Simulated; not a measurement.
The osmium ion Os+, 75 electrons, occupied as [Xe] 4f14 5d6 6s1 (the NIST ground configuration). Method: scalar-relativistic Kohn-Sham, PBEsol, spin-polarised, spherical densities, finite nucleus; open shells are filled with parallel spins first (spin-orbit coupling, left out, can overturn this in heavy ions); Fermi nuclear charge, rms radius 5.4126 fm; computed with a radial shooting solver on a logarithmic mesh with Libxc functionals.

Local quantities along the radius. ELF = 1/(1 + alpha^2) is the electron localisation function; alpha = (tau - tau_W)/tau_unif compares the Pauli kinetic energy density with that of the uniform gas (summed over spins). tau is taken from the large components.

| r (bohr) | ELF | alpha |
|---|---|---|
| 0.001236 | 0.999 | 0.02429 |
| 0.001438 | 0.999 | 0.02542 |
| 0.001674 | 0.999 | 0.02687 |
| 0.001965 | 0.999 | 0.02883 |
| 0.002288 | 0.999 | 0.03123 |
| 0.002684 | 0.999 | 0.03451 |
| 0.003125 | 0.999 | 0.03858 |
| 0.003667 | 0.998 | 0.04426 |
| 0.004269 | 0.997 | 0.05153 |
| 0.00497 | 0.996 | 0.06144 |
| 0.005833 | 0.994 | 0.07611 |
| 0.00679 | 0.991 | 0.09618 |
| 0.007968 | 0.984 | 0.1275 |
| 0.009276 | 0.971 | 0.1729 |
| 0.0108 | 0.944 | 0.2430 |
| 0.01267 | 0.885 | 0.3601 |
| 0.01475 | 0.778 | 0.5339 |
| 0.01731 | 0.609 | 0.8016 |
| 0.02016 | 0.447 | 1.113 |
| 0.02346 | 0.349 | 1.366 |
| 0.02754 | 0.339 | 1.395 |
| 0.03206 | 0.416 | 1.184 |
| 0.03762 | 0.558 | 0.8908 |
| 0.04379 | 0.679 | 0.6877 |
| 0.05139 | 0.740 | 0.5931 |
| 0.05983 | 0.721 | 0.6217 |
| 0.06965 | 0.616 | 0.7895 |
| 0.08174 | 0.444 | 1.120 |
| 0.09515 | 0.348 | 1.370 |
| 0.1117 | 0.402 | 1.220 |
| 0.13 | 0.563 | 0.8812 |
| 0.1513 | 0.694 | 0.6639 |
| 0.1776 | 0.712 | 0.6365 |
| 0.2067 | 0.577 | 0.8555 |
| 0.2426 | 0.335 | 1.410 |
| 0.2824 | 0.280 | 1.602 |
| 0.3315 | 0.469 | 1.064 |
| 0.3859 | 0.662 | 0.7139 |
| 0.4492 | 0.715 | 0.6317 |
| 0.5271 | 0.646 | 0.7397 |
| 0.6137 | 0.490 | 1.021 |
| 0.7202 | 0.348 | 1.369 |
| 0.8384 | 0.357 | 1.342 |
| 0.976 | 0.489 | 1.022 |
| 1.145 | 0.606 | 0.8061 |
| 1.333 | 0.609 | 0.8007 |
| 1.565 | 0.530 | 0.9408 |
| 1.822 | 0.442 | 1.123 |
| 2.121 | 0.387 | 1.258 |
| 2.489 | 0.363 | 1.325 |
| 2.897 | 0.338 | 1.399 |
| 3.4 | 0.278 | 1.610 |
| 3.958 | 0.188 | 2.080 |
| 4.645 | 0.091 | 3.163 |
| 5.407 | 0.032 | 5.534 |
| 6.295 | 0.007 | 11.72 |
| 7.387 | 0.001 | 33.11 |
| 8.6 | 0.000 | 116.8 |

On this mesh the ELF has minima near r = 0.028, 0.095, 0.28, 0.72 bohr, which separate the shells, and maxima near 0.051 (0.74), 0.18 (0.71), 0.45 (0.71), 1.3 (0.61).

Self-consistent cycle (total energy in hartree, residual of the potential): 1: -17232.20440, 1e+01; 2: -17243.66775, 5e+00; 3: -17245.59487, 9e-01; 4: -17245.50446, 7e-01; 5: -17245.55654, 9e-02; 6: -17245.56178, 5e-02; 7: -17245.56232, 8e-03; 8: -17245.56233, 2e-03; 9: -17245.56233, 1e-04; 10: -17245.56233, 7e-05; 11: -17245.56233, 1e-05; 12: -17245.56233, 5e-06; 13: -17245.56233, 9e-08; 14: -17245.56233, 7e-09.

Timing: the calculation behind this took 0.34 s of wall time on one thread (processor not recorded).
